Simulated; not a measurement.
Values are calculated unless marked as measured or tabulated.
Neutral radon is in [Rn]. Level of theory: Dirac Kohn-Sham, relativistic LDA (MacDonald-Vosko exchange, VWN5 correlation), spin-unpolarised, spherical densities, finite nucleus; Fermi nuclear charge, rms radius of each element as measured or else 0.836 A^(1/3) + 0.57 fm (a radial shooting solver on a logarithmic mesh with Libxc functionals). Sub-shells are occupied by j as written (lower j first in brackets). One electron is removed from 5d5/2, 6p3/2, 6s1/2, 6p1/2 in turn, with full relaxation. Which removal costs least, and what does each cost?

Answer. 6p3/2 10.875 eV; 6p1/2 14.877 eV; 6s1/2 26.712 eV; 5d5/2 51.357 eV. The 6p3/2 electron leaves first.

Cost: 5 timed runs behind this took 0.14 to 3 s of wall time each (median 0.15 s), on one thread (processor not recorded).
